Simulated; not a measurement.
Results at the PBE0-D4/def2-TZVP geometry: LUMO energy (PBE/def2-TZVPP) -1.61 eV; size of the dipole moment (B3LYP/def2-TZVPP) 1.30 D; HOMO energy (PBE/def2-TZVPP) -5.83 eV.

Each molecule was computed in one conformer, which needn't be the lowest.

Problem. Which molecule gave them?
A. `NC1=COC1`
B. `[OH][Al]([F])[CH2][SeH]`
C. `[AlH2][S][SiH3]`
D. `O=C([SiH3])O[SiH3]`

Solution. B. The others give `NC1=COC1`: -0.01, 2.57, -4.24; `O=C([SiH3])O[SiH3]`: -2.08, 1.44, -6.60; `[AlH2][S][SiH3]`: -2.34, 0.81, -6.64.

B3LYP here is the variant with VWN-RPA as its local correlation; programs differ in this.

Wall-clock times of runs on species here: PBE0-D4/def2-TZVP vibrational analysis (3 runs), 70 s to 2.6 min each. They ran on 2 to 4 threads of various AMD EPYC, Arm Neoverse and Intel Xeon processors. Shared hosts; development build.
